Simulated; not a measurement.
CH3BFGa. Total charge 0; spin multiplicity 1. The bonds changed during the relaxation, so this is another structure than the one it started from.

Z-matrix (Å, degrees):
```
C
Ga 1 2.083
B 1 1.511 2 112.2
H 1 1.098 2 98.9 3 122.4
H 1 1.095 2 101.7 3 -123.6
F 3 1.343 1 120.2 2 84.3
H 3 1.204 1 124.0 2 -90.4
```

(1) What are the harmonic wavenumbers in cm⁻¹ at PBE0-D4/def2-TZVP (finite differences of forces, unscaled)? (An estimate is asked.)

(2) Is this a minimum?

(3) Give the ideal-gas thermochemistry at 298.15 K and 1 bar (rigid rotor, harmonic oscillator; point group C1, symmetry number 1).

(4) Rotational constants (cm⁻¹)?

Answers

(1) The calculation gave: 74, 185, 380, 436, 638, 778, 870, 927, 1061, 1107, 1313, 1408, 2571, 3036, 3112.

(2) Yes, all 15 modes are real.

(3) Zero-point energy 107.0 kJ/mol; H(298) − E = 123.2 kJ/mol; entropy 316.6 J/(mol·K), of which translation 168.0, rotation 109.7, vibration 38.8; G(298) − E = 28.8 kJ/mol. Modes under 100 cm⁻¹ are hindered rotations or soft bends, so the harmonic entropy is rough.

(4) 0.493, 0.06473, 0.06039.

Wall times of runs on this molecule (7 atoms): PBE0-D4/def2-TZVP relaxation, 22 s; PBE0-D4/def2-TZVP vibrational analysis, 94 s. They ran on 4 threads (processor not recorded). The program was a development build.
